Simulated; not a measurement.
Two isomers of CH7B2FSi: A = `BB(C)[SiH2]F`, B = `B[SiH](B)CF`.

Program: an electronic-structure code. Geometries: PBE0-D4/def2-TZVP. ΔE: electronic, gas phase. CCSD(T)/CBS adds triple-zeta CCSD(T) − MP2 to the extrapolated MP2 energy (def2 sets, frozen cores). Functionals use def2-TZVPP. B3LYP here is the variant with VWN-RPA as its local correlation; programs differ in this. Each species was taken in one conformer, which may not be the lowest.

A:

Z-matrix (Å, degrees):
```
C
B 1 1.565
H 1 1.101 2 104.2
H 1 1.092 2 114.0 3 115.1
H 1 1.093 2 116.0 3 -116.5
Si 2 2.027 1 114.3 3 94.4
B 2 1.617 1 132.9 3 -83.2
F 6 1.609 2 114.7 1 -173.9
H 6 1.491 2 108.8 1 66.0
H 6 1.490 2 110.1 1 -52.9
H 7 1.201 2 122.2 1 90.2
H 7 1.201 2 121.5 1 -97.2
```

B:

Z-matrix (Å, degrees):
```
Si
B 1 2.007
C 1 1.907 2 113.0
B 1 2.007 2 103.8 3 -122.8
H 1 1.497 2 109.5 3 120.3
H 2 1.195 1 121.8 3 18.2
H 2 1.195 1 120.0 3 -164.2
F 3 1.392 1 109.3 2 -58.8
H 3 1.095 1 111.9 2 60.7
H 3 1.095 1 111.8 2 -178.4
H 4 1.195 1 121.8 2 104.5
H 4 1.195 1 120.0 2 -73.0
```

(1) Which isomer does CCSD(T)/CBS put lower? Give the gap. (Estimate.)

(2) Give E(B) − E(A) in kcal/mol with r2SCAN-D4, PBE0-D4, B2PLYP, B3LYP-D4, PBE-D4, ωB97M-V, B3LYP. (An estimate is asked.)

Largest T1 diagnostic: 0.014.

Results:

(1) Computed: A, by 65.9 kcal/mol.

(2) The calculation gave: r2SCAN-D4 67.5, PBE0-D4 65.3, B2PLYP 66.5, B3LYP-D4 65.8, PBE-D4 64.6, ωB97M-V 66.1, B3LYP 65.8. None reverses the order clearly.

From PBE to PBE0 (25 % exact exchange), in def2-TZVPP and without D4, E(B) − E(A) moves by +0.7 kcal/mol.

Wall-clock times of runs on species here (12 atoms): PBE-D4/def2-TZVPP single point (2 runs), 2.5 to 2.6 s each; PBE0-D4/def2-TZVPP single point (2 runs), 2.7 s each; r2SCAN-D4/def2-TZVPP single point (2 runs), 4.3 to 4.6 s each; wB97M-V/def2-TZVPP single point (2 runs), 11 s each; PBE0-D4/def2-TZVP relaxation (2 runs), 35 to 37 s each; CCSD(T)/def2-TZVPP single point (2 runs), 2.3 to 2.7 min each. They ran on 4 threads of Arm Neoverse V1. The hosts were shared with other jobs. The program was a development build.
